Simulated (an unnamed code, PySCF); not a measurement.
This PySCF input computes a CAM-B3LYP/def2-TZVPD energy:

```python
from pyscf import gto, scf, dft

mol = gto.M(
    atom='''
    C     1.39029172    0.60540425   -0.99050038
    Si   -0.07665276   -0.11884377   -0.03444433
    O    -0.77155695   -1.40943049   -0.56885293
    O    -1.12664399    1.21745901    0.07024429
    O     0.57383275   -0.30194342    1.52840228
    H     1.09233027    0.87291274   -2.00794995
    H     1.77634366    1.50590952   -0.50237936
    H     2.20490130   -0.12118678   -1.05392083
    H    -2.01083176    0.87865130   -0.09959596
    H     0.26359042   -1.15358031    1.85071996
    ''',
    basis='def2-tzvpd',
    charge=-1,
    spin=0,
    verbose=4,
)

mf = dft.RKS(mol, xc='camb3lyp').density_fit(auxbasis='def2-universal-jkfit')
mf.grids.level = 3
mf.conv_tol = 1e-9
mf.max_cycle = 100
mf.max_memory = 1500
mf.kernel()
if not mf.converged:
    mf = mf.newton()
    mf.kernel(mf.make_rdm1())
mf.analyze()
```

Problem. Write an input for the same energy in the unnamed code and say what it gives.

Solution. 
Unnamed-code input:
```yaml
crystal:
  periodic: [false, false, false]
  atoms:
    - {symbol: C, position_ang: [1.39029172, 0.60540425, -0.99050038]}
    - {symbol: Si, position_ang: [-0.07665276, -0.11884377, -0.03444433]}
    - {symbol: O, position_ang: [-0.77155695, -1.40943049, -0.56885293]}
    - {symbol: O, position_ang: [-1.12664399, 1.21745901, 0.07024429]}
    - {symbol: O, position_ang: [0.57383275, -0.30194342, 1.52840228]}
    - {symbol: H, position_ang: [1.09233027, 0.87291274, -2.00794995]}
    - {symbol: H, position_ang: [1.77634366, 1.50590952, -0.50237936]}
    - {symbol: H, position_ang: [2.20490130, -0.12118678, -1.05392083]}
    - {symbol: H, position_ang: [-2.01083176, 0.87865130, -0.09959596]}
    - {symbol: H, position_ang: [0.26359042, -1.15358031, 1.85071996]}
basis:
  gaussian:
    orbitals: def2-TZVPD
hamiltonian:
  xc: {name: CAM-B3LYP}
total_charge: -1
output: {forces: true}
```
It gives -556.53752 Eh, and PySCF -556.53760 Eh, a difference of 0.08 mEh, from the treatment of integrals and grids.

It need not be the lowest isomer of its formula. Whether it binds its extra electron was not tested at this geometry.
